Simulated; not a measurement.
Species: Md I. Configuration: [Rn] 5f13 7s2. Calculated with a radial shooting solver on a logarithmic mesh with Libxc functionals: Dirac Kohn-Sham, PBE, spin-unpolarised, spherical densities, point nucleus; open shells fill j = l - 1/2 first.

Normalised radial functions P(r) = r R(r) (large component), r in bohr:

r            5d5/2    6s1/2    6p1/2
0.0008021   0.0000   0.0828   0.0164
0.0009413   0.0000   0.0905   0.0187
0.001114    0.0000   0.0990   0.0214
0.001307    0.0001   0.1073   0.0244
0.001533    0.0001   0.1158   0.0279
0.0018      0.0001   0.1241   0.0320
0.002112    0.0002   0.1321   0.0368
0.002478    0.0003   0.1393   0.0425
0.002908    0.0005   0.1452   0.0491
0.003413    0.0008   0.1493   0.0568
0.004005    0.0012   0.1509   0.0658
0.004738    0.0020   0.1487   0.0767
0.00556     0.0031   0.1422   0.0888
0.006524    0.0047   0.1301   0.1024
0.007656    0.0072   0.1114   0.1175
0.008985    0.0110   0.0854   0.1338
0.01054     0.0167   0.0516   0.1508
0.01237     0.0250   0.0100   0.1674
0.01452     0.0371  -0.0380   0.1821
0.01704     0.0544  -0.0898   0.1928
0.02016     0.0800  -0.1434   0.1965
0.02365     0.1136  -0.1871   0.1891
0.02776     0.1581  -0.2151   0.1674
0.03257     0.2148  -0.2184   0.1279
0.03823     0.2836  -0.1889   0.0692
0.04486     0.3616  -0.1222  -0.0073
0.05264     0.4420  -0.0211  -0.0950
0.06178     0.5124   0.1008  -0.1809
0.0725      0.5543   0.2180  -0.2462
0.08576     0.5429   0.2979  -0.2684
0.1006      0.4556   0.2964  -0.2254
0.1181      0.2796   0.1983  -0.1136
0.1386      0.0211   0.0139   0.0510
0.1626     -0.2849  -0.2063   0.2260
0.1909     -0.5723  -0.3794   0.3496
0.224      -0.7552  -0.4184   0.3611
0.2628     -0.7535  -0.2759   0.2299
0.3084     -0.5268   0.0190  -0.0193
0.3649     -0.0753   0.3706  -0.3160
0.4282      0.4575   0.5855  -0.5101
0.5025      0.9505   0.5600  -0.5178
0.5897      1.2750   0.2708  -0.3080
0.692       1.3631  -0.1893   0.0635
0.812       1.2321  -0.6575   0.4787
0.9529      0.9644  -0.9835   0.8140
1.118       0.6601  -1.0935   0.9904
1.312       0.3958  -1.0031   0.9933
1.552       0.1996  -0.7748   0.8520
1.822       0.0894  -0.5235   0.6466
2.138       0.0340  -0.3072   0.4352
2.509       0.0108  -0.1556   0.2595
2.944       0.0028  -0.0673   0.1363
3.455       0.0006  -0.0244   0.0624
4.054       0.0001  -0.0073   0.0244
4.758       0.0000  -0.0017   0.0080
5.583       0.0000  -0.0003   0.0021
6.605       0.0000  0.0000   0.0004
7.751       0.0000  0.0000   0.0001
9.096       0.0000  0.0000   0.0000
10.67       0.0000  0.0000   0.0000
12.53       0.0000  0.0000   0.0000

5d5/2: eigenvalue -134.59 eV, 2 radial nodes at r = 0.140, 0.374 bohr, <r> = 0.742 bohr, 90 % of the charge inside 1.08 bohr. 6s1/2: eigenvalue -61.585 eV, 5 radial nodes at r = 0.0128, 0.0542, 0.140, 0.306, 0.650 bohr, <r> = 1.23 bohr, 90 % of the charge inside 1.75 bohr. 6p1/2: eigenvalue -37.419 eV, 4 radial nodes at r = 0.0442, 0.132, 0.305, 0.675 bohr, <r> = 1.38 bohr, 90 % of the charge inside 1.99 bohr.

Time and hardware: the calculation behind this took 0.44 s (wall time) on one thread (processor not recorded).
